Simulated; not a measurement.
Values are calculated unless marked as measured or tabulated.
Species: Es XX. Configuration: [Hg].

Level of theory: scalar-relativistic Kohn-Sham, BLYP, spin-polarised, spherical densities, finite nucleus; Fermi nuclear charge, rms radius 5.85 fm (estimated from 0.836 A^(1/3) + 0.57 fm) (a radial shooting solver on a logarithmic mesh with Libxc functionals).

Energy parts (Ry):
part                        energy
total                  -67368.3942
kinetic                 81922.1468
electron-nucleus      -170520.0676
Hartree                 22278.6552
exchange-correlation    -1049.1285

Orbitals (lengths in bohr, moments of r in powers of bohr; r(max) is where P^2 peaks; r(90%) holds 90 % of the orbital's charge):
[
 {"orbital": "1s", "occ.": "2", "eigenvalue (Ry)": "-10246.85", "r(max)": "0.007065", "r(90%)": "0.0228", "<r>": "0.01220", "<r^2>": "0.0002114"},
 {"orbital": "2s", "occ.": "2", "eigenvalue (Ry)": "-1996.909", "r(max)": "0.04297", "r(90%)": "0.0802", "<r>": "0.05115", "<r^2>": "0.003125"},
 {"orbital": "2p", "occ.": "6", "eigenvalue (Ry)": "-1618.764", "r(max)": "0.03756", "r(90%)": "0.0799", "<r>": "0.04873", "<r^2>": "0.002917"},
 {"orbital": "3s", "occ.": "2", "eigenvalue (Ry)": "-538.7511", "r(max)": "0.1223", "r(90%)": "0.194", "<r>": "0.1322", "<r^2>": "0.02004"},
 {"orbital": "3p", "occ.": "6", "eigenvalue (Ry)": "-435.5091", "r(max)": "0.1269", "r(90%)": "0.207", "<r>": "0.1382", "<r^2>": "0.02218"},
 {"orbital": "3d", "occ.": "10", "eigenvalue (Ry)": "-355.7627", "r(max)": "0.1042", "r(90%)": "0.195", "<r>": "0.1262", "<r^2>": "0.01859"},
 {"orbital": "4s", "occ.": "2", "eigenvalue (Ry)": "-165.1200", "r(max)": "0.2710", "r(90%)": "0.405", "<r>": "0.2837", "<r^2>": "0.09080"},
 {"orbital": "4p", "occ.": "6", "eigenvalue (Ry)": "-131.4114", "r(max)": "0.2932", "r(90%)": "0.445", "<r>": "0.3086", "<r^2>": "0.1081"},
 {"orbital": "4d", "occ.": "10", "eigenvalue (Ry)": "-101.0038", "r(max)": "0.2955", "r(90%)": "0.470", "<r>": "0.3186", "<r^2>": "0.1166"},
 {"orbital": "4f", "occ.": "14", "eigenvalue (Ry)": "-70.15889", "r(max)": "0.2525", "r(90%)": "0.472", "<r>": "0.3079", "<r^2>": "0.1100"},
 {"orbital": "5s", "occ.": "2", "eigenvalue (Ry)": "-60.13141", "r(max)": "0.5489", "r(90%)": "0.797", "<r>": "0.5681", "<r^2>": "0.3600"},
 {"orbital": "5p", "occ.": "6", "eigenvalue (Ry)": "-48.95168", "r(max)": "0.6101", "r(90%)": "0.894", "<r>": "0.6343", "<r^2>": "0.4499"},
 {"orbital": "5d", "occ.": "10", "eigenvalue (Ry)": "-37.99768", "r(max)": "0.6698", "r(90%)": "1.01", "<r>": "0.7059", "<r^2>": "0.5607"},
 {"orbital": "6s", "occ.": "2", "eigenvalue (Ry)": "-29.00447", "r(max)": "1.039", "r(90%)": "1.45", "<r>": "1.049", "<r^2>": "1.218"}
]

The highest occupied level is 6s at -394.63 eV. The density falls to 0.001 e/bohr^3 at r = 2.00 bohr. For comparison, the ionisation energy in NIST's Atomic Spectra Database is 398 eV (theoretical). In exact Kohn-Sham theory the highest level is minus the ionisation energy, but local and semilocal functionals leave it too shallow, through self-interaction and a potential that decays too fast; potentials with the right tail come closer.

Beside tabulated values, note that scalar-relativistic runs lack spin-orbit coupling.

Run time: the calculation behind this took 0.38 s on one thread (processor not recorded).
